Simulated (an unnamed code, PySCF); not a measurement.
Noncovalent pair: GeH4 (SMILES [GeH4]) (first 5 atoms) with H4OSi (SMILES O[SiH3]); geometry from B3LYP-D3(BJ)/def2-TZVP, rigid monomers moved along the line of their centres of mass till Ge1···O6 is 3.73 Å.
(charge 0, multiplicity 1):
```xyz
11

Ge     0.393    -0.392     0.443
H     -0.903    -1.193     0.625
H      1.371    -0.700     1.584
H      0.084     1.110     0.401
H      1.044    -0.801    -0.893
O     -1.020     0.536     3.764
Si    -0.247     0.420     5.222
H     -1.922     0.864     3.743
H     -0.136     1.744     5.883
H      1.096    -0.109     4.920
H     -0.961    -0.498     6.143
```

Interaction energies are E(AB) − E(A) − E(B) at the monomers' geometry in the complex; basis-set methods are counterpoise corrected.

Cores are frozen in the correlated methods. Filled d and f shells under p-block atoms count as core. CBS(a, b) extrapolates the correlation energy as X⁻³ and adds the Hartree–Fock energy of set b.

Programs: unnamed code (Gaussian basis) for Hartree–Fock, density functionals and correlated methods; PySCF for the dispersion terms. Each number belongs to the level named beside it.

PBE/def2-TZVPPD gives -2.8 kJ/mol for the interaction energy.

**Question.** How do the other levels lie against it? Give each less PBE: PBE-D3(BJ)/def2-TZVPPD, r2SCAN/def2-TZVPPD, B3LYP/def2-TZVPPD, wB97M-V/def2-TZVPPD, MP2/CBS(def2-SVPD, def2-TZVPPD), MP2/CBS(def2-SVPD, def2-TZVPPD) + ΔCCSD(T)/def2-SVPD.

**Answer.** PBE-D3(BJ)/def2-TZVPPD -3.1; r2SCAN/def2-TZVPPD -0.8; B3LYP/def2-TZVPPD 2.0; wB97M-V/def2-TZVPPD -2.5; MP2/CBS(def2-SVPD, def2-TZVPPD) -2.2; MP2/CBS(def2-SVPD, def2-TZVPPD) + ΔCCSD(T)/def2-SVPD -2.5 kJ/mol. 1 of 6 lie above PBE; the widest gap is to PBE-D3(BJ)/def2-TZVPPD.

The unnamed code is an electronic-structure program.
